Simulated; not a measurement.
SiHMe2Et (C₄H₁₂Si), relaxed as a singlet with RKS r2SCAN-D4/def2-SVP, starting from the GFN2-xTB geometry. Force threshold 0.02 eV/Å.

Another isomer (singlet) lies 0.57 eV lower at PBE0-D4/def2-TZVP; other spin states weren't run for this one.

Start:

```xyz
17

C    -0.631    1.472    1.045
C     0.076   -1.461    1.796
C     0.018   -0.615   -1.190
C     0.253    0.458   -2.246
Si    0.432   -0.038    0.584
H     1.860    0.327    0.657
H    -0.406    2.323    0.409
H    -0.455    1.778    2.072
H    -1.692    1.258    0.944
H     0.652   -2.347    1.547
H    -0.974   -1.740    1.788
H     0.331   -1.180    2.812
H    -1.024   -0.938   -1.242
H     0.620   -1.490   -1.439
H     0.015    0.086   -3.242
H    -0.368    1.330   -2.053
H     1.293    0.777   -2.242
```

```
step  energy (eV)  largest force component (eV/Å)  SCF passes
   1  -12213.2060                           1.075          17
   2  -12213.2751                           0.300          19
   3  -12213.2819                           0.058          20
   4  -12213.2824                           0.016          21
```

Force components are those of the run's own axes.

End:

Cartesian coordinates in Å:
```
C -0.6228 1.4593 1.0439
C 0.0721 -1.4577 1.7920
C 0.0180 -0.6039 -1.1804
C 0.2532 0.4642 -2.2536
Si 0.4072 -0.0507 0.5861
H 1.8614 0.3209 0.6577
H -0.4025 2.3157 0.3864
H -0.4242 1.7773 2.0806
H -1.7007 1.2393 0.9613
H 0.6679 -2.3509 1.5425
H -0.9920 -1.7474 1.7725
H 0.3214 -1.1671 2.8256
H -1.0342 -0.9464 -1.2059
H 0.6253 -1.5024 -1.3976
H 0.0287 0.0895 -3.2661
H -0.3797 1.3518 -2.0884
H 1.3010 0.8085 -2.2567
```

By distances, no bond broke or formed. The bond that changes most is Si5–H6, from 1.48 to 1.50 Å (atoms count from 1).

No frequencies were taken in this run, so the end may be a saddle point.

It took 7.5 s on 4 threads of Arm Neoverse V2 on a shared host.
